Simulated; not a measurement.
Consider the ligand exchange at a B–N bond: `CBN[SiH3]` + NH₃ → `CBN` + `N[SiH3]`.

Calculated with an electronic-structure code (gas phase, PBE0-D4/def2-TZVP geometries, no zero-point term in ΔE). CCSD(T)/CBS is the MP2 limit (def2-TZVPP, def2-QZVPP) plus CCSD(T) − MP2 in def2-TZVPP, frozen cores. This one scheme is used for every species. Functionals use def2-TZVPP. HSE06 is defined as in plane-wave codes. One conformer a species, not always the lowest.

```tsv
level	ΔE (kcal/mol)
r2SCANh-D4	-1.5
HSE06-D4	-1.4
B2PLYP	-2.0
BLYP	-3.1
BHLYP	-2.7
CCSD(T)/def2-SVP	-1.4
CCSD/def2-TZVPP	-1.0
CCSD(T)/def2-TZVPP	-0.7
```

Problem. What does CCSD(T)/CBS give? (Best estimate.)

Solution. The calculation gave: -0.7 kcal/mol. The listed levels differ from it by -0.8, -0.7, -1.3, -2.4, -2.0, -0.7, -0.3, 0.0 kcal/mol.

Largest T1 diagnostic among the species: 0.012.

Leaving LDA and LC-ωPBE aside and taking each functional with its dispersion term where it has one, the values, not all of them listed here, spread over 1.3 kcal/mol, from B2PLYP to revPBE-D4. The D4 term adds +1.6 kcal/mol with B3LYP and +0.9 kcal/mol with PBE0; it sums over pairs of atoms, weighted by their polarisabilities, and B3LYP, whose exchange is more repulsive, gets the larger term.

B3LYP here is the variant with VWN-RPA as its local correlation; programs differ in this.

CCSD(T)/CBS has its own doubt, a few kJ/mol and more with outer-core shells, so smaller differences from it don't rank the levels.

Wall times of runs on species here (4 to 12 atoms): LC-wPBE/def2-TZVPP single point (3 runs), 0.7 to 3.2 s each; PBE-D4/def2-TZVPP single point (4 runs), 0.65 to 3.2 s each; PBE0-D4/def2-TZVP relaxation (4 runs), 2.4 to 87 s each; PBE0-D4/def2-TZVP vibrational analysis (4 runs), 7.5 s to 2.7 min each. They ran on 2 to 4 threads of AMD EPYC 7R13 or Arm Neoverse V2 (where recorded). Some hosts were shared, so the times are rough. The program was a development build.
